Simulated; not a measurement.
Species: Fe3+. Configuration: [Ar] 3d4.75 4d0.25 (fractional occupations, a model configuration). Calculated with a radial shooting solver on a logarithmic mesh with Libxc functionals: scalar-relativistic Kohn-Sham, AM05, spin-polarised, spherical densities, point nucleus; open shells are filled with parallel spins first.

Normalised radial functions P(r) = r R(r), r in bohr:

```
   r/bohr * 3p up (the largest magnitude, 1.14, reaches the edge; | marks zero)
 0.004391                             *
  0.00581                             *
 0.007626                             *
  0.01009                             *
  0.01324                             |*
  0.01752                             |*
    0.023                             | *
  0.03019                             |  *
  0.03995                             |    *
  0.05244                             |      *
  0.06938                             |        *
  0.09107                             |           *
   0.1205                             |             *
   0.1582                             |             *
   0.2093                             |          *
   0.2747                             |  *
   0.3605                     *       |
    0.477         *                   |
   0.6262  *                          |
   0.8285  *                          |
    1.087         *                   |
    1.439                  *          |
    1.889                        *    |
    2.499                            *|
     3.28                             *
    4.305                             *
    5.697                             *
    7.477                             *
    9.893                             *
```

3p up: eigenvalue -101.59 eV, 1 radial node at r = 0.298 bohr, <r> = 0.840 bohr, 90 % of the charge inside 1.29 bohr.

The calculation behind this took 0.24 s (wall time) on one thread (processor not recorded).
